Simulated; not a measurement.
The numbers below are computed, except where a source is named.
Dipole-allowed excitations along the series with 102 electrons in [Rn] 5f14 7s2. Level of theory: scalar-relativistic Kohn-Sham, LDA (Slater exchange, VWN5 correlation), spin-polarised, spherical densities, finite nucleus; Fermi nuclear charge, rms radius of each element as measured or else 0.836 A^(1/3) + 0.57 fm (a radial shooting solver on a logarithmic mesh with Libxc functionals). Time-dependent linear response with the Hartree and adiabatic LDA kernel, continuum included through the Sternheimer equations, no spin-orbit coupling, so fine structure and intercombination lines are absent. Lines are the poles of the dipole polarisability below minus the highest occupied eigenvalue, found on a grid refined at the orbital gaps; the lowest seven at most are given, and weak or close lines can be missed. The first line takes the name of the lowest orbital gap if no other gap lies below it; otherwise a line is named after a gap within 0.6 % of it, if that gap stands alone.

| species | -e(HOMO) (eV) | lowest orbital gap (eV) | first line (eV) | f | static alpha (bohr^3) |
|---|---|---|---|---|---|
| Lr+ | 11.742 | 7s-7p 5.652 | 6.286 (7s-7p) | 2.03 | 45.86 |
| Rf2+ | 20.664 | 7s-7p 7.747 | 8.584 (7s-7p) | 2.21 | 27.25 |

Estimate the first line of No, its oscillator strength and the static polarisability.

Answer. 3.793 eV (7s-7p), f = 1.48, alpha = 101.3 bohr^3.

Time and hardware: 3 timed runs behind this took 15 to 22 s of wall time each, on one thread (processor not recorded).
